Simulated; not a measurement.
A set of 12 reactions (substitution), with CCSD(T)/CBS values in kJ/mol:

| reaction | ΔE |
| --- | --- |
| `BNC(F)S` + H₂S → `FC(S)S` + `BN` | 6.1 |
| `CC[O][SnH2][CH3]` + `OC#C[SiH3]` → `COC#C[SiH3]` + `CC[O][SnH3]` | 77.3 |
| `C#CC(C)(C)C` + `[SiH3][SeH]` → `C#C[Se][SiH3]` + `CC(C)C` | 25.6 |
| `C[SiH2][CH2][AlH2]` + `N=C(O)O` → `COC(=N)O` + `[AlH2][CH2][SiH3]` | 82.9 |
| `CCCC(C)=O` + `[SiH3][TeH]` → `CC(=O)[Te][SiH3]` + `CCC` | -11.0 |
| `C[O][GeH]([OH])[OH]` + `[F][AlH][SeH]` → `C[Se][AlH][F]` + `[OH][GeH]([OH])[OH]` | -45.6 |
| `CC(Cl)I` + `O[SiH](F)S` → `CO[SiH](F)S` + `ClCI` | 76.1 |
| `C[S][Al]([Cl])[Cl]` + `CNN` → `CN(C)N` + `[SH][Al]([Cl])[Cl]` | -7.6 |
| `CC(C)(C)C#N` + `OCO` → `N#COCO` + `CC(C)C` | 92.7 |
| `CB(C)CN` + `CC(O)S` → `COC(C)S` + `CBCN` | 79.8 |
| `CBCS` + `F[SiH]1CN1` → `F[SiH]1CN1CS` + `BC` | 75.1 |
| `C#C[Si](F)(F)Cl` + `[NH2][SnH2][OH]` → `C#C[O][SnH2][NH2]` + `F[SiH](F)Cl` | 96.9 |

Program: an electronic-structure code. Geometries: PBE0-D4/def2-TZVP. ΔE: electronic, gas phase. CCSD(T)/CBS adds triple-zeta CCSD(T) − MP2 to the extrapolated MP2 energy (def2 sets, frozen cores). This one scheme is used for every species. DFT in def2-TZVPP. B3LYP here is the variant with VWN-RPA as its local correlation; programs differ in this. def2 core potentials past Kr. For Ge, I, Se, Sn, Te outer-core shells are correlated without core-valence functions, which leaves a few kJ/mol of doubt a bond. Scalar relativity is left out up to krypton. One conformer a species, not always the lowest. Close contacts that the SMILES don't draw, and that count in the energies: S···B 2.15 Å in `CBCS`.

(1) Give the mean, mean absolute and largest difference (level minus CCSD(T)/CBS, kJ/mol) for: PBE-D4, PBE0-D4, B3LYP-D4, B2PLYP, PBE0, B3LYP, HF/def2-TZVPP, MP2/def2-TZVPP, SCS-MP2/def2-TZVPP, CCSD/def2-TZVPP, MP2/def2-QZVPP, SCS-MP2/def2-QZVPP, MP2/CBS(def2), CCSD/CBS(def2). (An estimate is asked.)

The largest T1 diagnostic in the set is 0.015, for `CC(=O)[Te][SiH3]` (customary mark 0.02).

CCSD(T)/CBS is a level of theory with its own doubt, and the functionals carry their triple-zeta basis error, so these figures describe this set and don't rank the functionals.

Answers

(1) The program gave:
```json
{"level": "PBE-D4", "mean": "-7.1", "mean absolute": "8.7", "largest": "-24.9"}
{"level": "PBE0-D4", "mean": "-4.0", "mean absolute": "5.5", "largest": "-21.0"}
{"level": "B3LYP-D4", "mean": "-7.6", "mean absolute": "8.8", "largest": "-18.2"}
{"level": "B2PLYP", "mean": "-5.6", "mean absolute": "6.1", "largest": "-13.9"}
{"level": "PBE0", "mean": "-4.6", "mean absolute": "6.3", "largest": "-21.3"}
{"level": "B3LYP", "mean": "-8.6", "mean absolute": "10.0", "largest": "-23.1"}
{"level": "HF/def2-TZVPP", "mean": "-6.9", "mean absolute": "14.5", "largest": "-31.0"}
{"level": "MP2/def2-TZVPP", "mean": "0.3", "mean absolute": "2.8", "largest": "6.1"}
{"level": "SCS-MP2/def2-TZVPP", "mean": "-2.4", "mean absolute": "2.9", "largest": "-6.4"}
{"level": "CCSD/def2-TZVPP", "mean": "-1.2", "mean absolute": "4.8", "largest": "11.7"}
{"level": "MP2/def2-QZVPP", "mean": "1.2", "mean absolute": "3.8", "largest": "7.8"}
{"level": "SCS-MP2/def2-QZVPP", "mean": "-1.5", "mean absolute": "1.8", "largest": "-4.7"}
{"level": "MP2/CBS(def2)", "mean": "1.9", "mean absolute": "5.1", "largest": "9.4"}
{"level": "CCSD/CBS(def2)", "mean": "0.4", "mean absolute": "1.6", "largest": "7.1"}
```

Wall times of runs on species here (3 to 16 atoms): PBE-D4/def2-TZVPP single point (47 runs), 0.2 to 16 s each on 2 to 4 threads, plus one NVIDIA H100 GPU for 5 of the runs; PBE0-D4/def2-TZVPP single point (47 runs), 0.25 to 17 s each on 2 to 4 threads, plus one NVIDIA H100 GPU for 5 of the runs; CCSD(T)/def2-QZVPP single point (5 runs), 3.1 to 47 s each on 2 threads, plus one NVIDIA H100 GPU for 3 of the runs; MP2/def2-QZVPP single point (42 runs), 4.8 to 42 s each on 2 to 4 threads, plus one NVIDIA H100 GPU for 5 of the runs; CCSD(T)/def2-TZVPP single point (47 runs), 0.3 s to 13 min each on 2 to 4 threads, plus one NVIDIA H100 GPU for 7 of the runs; PBE0-D4/def2-TZVP vibrational analysis (38 runs), 2.9 s to 5.7 min each on 2 to 4 threads, plus one NVIDIA H100 GPU for 2 of the runs. They ran on various AMD EPYC, Arm Neoverse and Intel Xeon processors (where recorded). Some hosts and some GPUs were shared, and the program was a development build.
